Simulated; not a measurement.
Reactions of C$_{2}$H$_{7}$AlBF, SMILES `CC(F)[BH][AlH2]`.

Isolated molecules relaxed with PBE0-D4/def2-TZVP; ΔE leaves out vibrations. CBS: MP2 limit from def2 TZ/QZ plus the TZ coupled-cluster correction, frozen cores. This one scheme is used for every species. Functionals use def2-TZVPP. B3LYP here is the variant with VWN-RPA as its local correlation; programs differ in this. def2 core potentials past Kr. For I, Se outer-core shells are correlated without core-valence functions, which leaves a few kJ/mol of doubt a bond. Scalar relativity is left out up to krypton. Each species was taken in one conformer, which may not be the lowest. Close contacts that the SMILES don't draw, and that count in the energies: Al···F 2.07 Å in `CC(F)[BH][AlH2]`; Al···F 2.14 Å in `FC[BH][AlH2]`.

```tsv
reaction	r2SCAN-D4 (kcal/mol)	B3LYP-D4 (kcal/mol)	B2PLYP (kcal/mol)	MP2/CBS(def2) (kcal/mol)	CCSD(T)/CBS(def2) (kcal/mol)
`CC(F)[BH][AlH2]` + `ClC1C[SiH2]1` → `C[Si@H]1C[C@H]1Cl` + `FC[BH][AlH2]`	-7.8	-7.8	-7.7	-8.3	-7.5
`CC(F)[BH][AlH2]` + `C#CN` → `C#CNC` + `FC[BH][AlH2]`	11.0	9.7	9.8	11.0	10.9
`CC(F)[BH][AlH2]` + CH₃SH → `C[S][AlH2]` + `BC(C)F`	-26.7	-28.1	-28.9	-30.3	-27.8
`CC(F)[BH][AlH2]` + `CCCS` → `CCC[S][AlH2]` + `BC(C)F`	-27.0	-28.4	-29.2	-30.8	-28.2
`CC(F)[BH][AlH2]` + `C1N[SiH2]1` → `[AlH2][CH]1N[SiH2]1` + `BC(C)F`	-1.6	-3.3	-3.9	-5.3	-3.2
`CC(F)[BH][AlH2]` + `[NH2][AlH2]` → `[AlH2][NH][AlH2]` + `BC(C)F`	-22.1	-24.3	-25.6	-26.1	-23.9
`CC(F)[BH][AlH2]` + `CCNC` → `CC[N](C)[AlH2]` + `BC(C)F`	-21.0	-23.3	-23.5	-25.0	-22.4
`CC(F)[BH][AlH2]` + CH₃NH₂ → `CNC(C)F` + `[BH2][AlH2]`	10.0	8.3	8.0	9.0	8.9
`CC(F)[BH][AlH2]` + `C[SeH]` → `C[Se][BH][AlH2]` + `CCF`	-21.1	-21.6	-22.2	-23.8	-22.5
`CC(F)[BH][AlH2]` + HI → `CC(F)I` + `[BH2][AlH2]`	17.6	15.6	15.4	14.2	15.4
```

Largest T1 diagnostic: 0.014, for `C[Se][BH][AlH2]`.

Wall-clock times of runs on species here (2 to 15 atoms): PBE0-D4/def2-TZVPP single point (25 runs), 0.35 to 4.9 s each; r2SCAN-D4/def2-TZVPP single point (25 runs), 0.65 to 7.5 s each; PBE0-D4/def2-TZVP relaxation (25 runs), 2 to 52 s each; PBE0-D4/def2-TZVP vibrational analysis (20 runs), 3.6 s to 3.3 min each. They ran on 2 to 4 threads of various AMD EPYC, Arm Neoverse and Intel Xeon processors (where recorded). Some hosts were shared, so the times are rough. The program was a development build.
